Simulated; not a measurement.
Fm3+, 97 electrons, occupied as [Rn] 5f10 7s1 (not the ground configuration). All-electron calculation, scalar-relativistic Kohn-Sham, PBE, spin-unpolarised, spherical densities, point nucleus. Program: a radial shooting solver on a logarithmic mesh with Libxc functionals.

Radial electron density D(r) = 4 pi r^2 rho(r):

r (bohr)   D(r) (e/bohr)
0.0009385          32.92
0.001093           39.23
0.001272           46.51
0.001493           55.28
0.001738           64.65
0.002039           75.56
0.002374           86.74
0.002764           98.47
0.003243           111.0
0.003776           122.4
0.004431           133.1
0.005158           141.4
0.006005           146.9
0.007047           149.1
0.008203           147.6
0.009627           142.8
0.01121            136.6
0.01305            131.0
0.01531            128.8
0.01782            132.9
0.02092            145.2
0.02435            163.1
0.02835            182.7
0.03327            198.1
0.03873            201.5
0.04545            191.4
0.05291            174.4
0.06159            161.4
0.07228            162.7
0.08415            178.2
0.09796            194.5
0.115              193.9
0.1338             171.0
0.157              139.7
0.1828             126.5
0.2128             135.2
0.2498             147.3
0.2908             138.0
0.3412             105.0
0.3972             72.26
0.4625             55.20
0.5427             52.04
0.6318             50.42
0.7414             43.04
0.8631             33.25
1.005              24.90
1.179              18.48
1.373              13.49
1.611              8.754
1.875              5.122
2.183              2.708
2.562              1.337
2.983             0.7003
3.5               0.3455
4.075             0.1529
4.744            0.05283
5.567            0.01208
6.48            0.001982
7.605          0.0001817

D(r) has 4 maxima, at r = 0.00710, 0.0372, 0.106, 0.256 bohr, and minima at 0.0151, 0.0662, 0.184 bohr, inside which lie 1.82, 10.74, 30.27 electrons.

The run behind this took 0.16 s of wall time on one thread (processor not recorded).
